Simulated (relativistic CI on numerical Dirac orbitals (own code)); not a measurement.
Radial Dirac CI calculation of Te22+.

Command:

```sh
python run_levels.py task.json out
```

Input:

```
atom Te  Z=52  charge=22  electrons=30
nucleus A=130  rms_radius_fm=4.7423
hamiltonian dirac-coulomb  breit=off  qed=off  c_scale=1
orbitals kli  potential=per-configuration
slater_scale 1
correlation none
mixing on
grid step=0.0125 r_max=6.5
scf mixing=0.4 start=green max_iterations=150 tolerance=0.0001 node_fill=0.05
configurations
  [Ar] 3d10 4s2
end
```

Output:

```
SCF 1: [Ar] 3d10 4s2
 iter      energy (Ha)   residual   last orbital (Ha)
    1     -6477.494873   5.49e+00    -39.47844
    2     -6551.871635   2.94e+00    -32.78246
    3     -6579.618358   2.40e-01    -26.36575
    4     -6579.894932   1.93e-01    -26.44468
    5     -6580.014307   3.57e-03    -26.05688
    6     -6580.014448   6.57e-04    -26.05305
    7     -6580.014479   1.46e-04    -26.05168
    8     -6580.014479   3.66e-06    -26.05186
orbital energies (Ha): 2p1/2 -191.2712  2p3/2 -181.1767  3s -58.7656  3p1/2 -54.1936  3p3/2 -52.2462  3d3/2 -44.2855  3d5/2 -43.8710  4s -26.0519
configuration averages (Ha): Dirac-Coulomb, Breit, QED
  4s2                          -6580.014479    0.000000    0.000000
levels: no., configuration, term, J, E (cm-1), weight
   1 4s2                    1S   0                0.0  1.00
lowest total energy -6580.014479 Ha
end: converged
```

Against the reference input this run has: SCF tolerance 0.0001, Breit term off, QED terms off. The reference run ends at -6571.665623 Ha with Breit and QED terms.
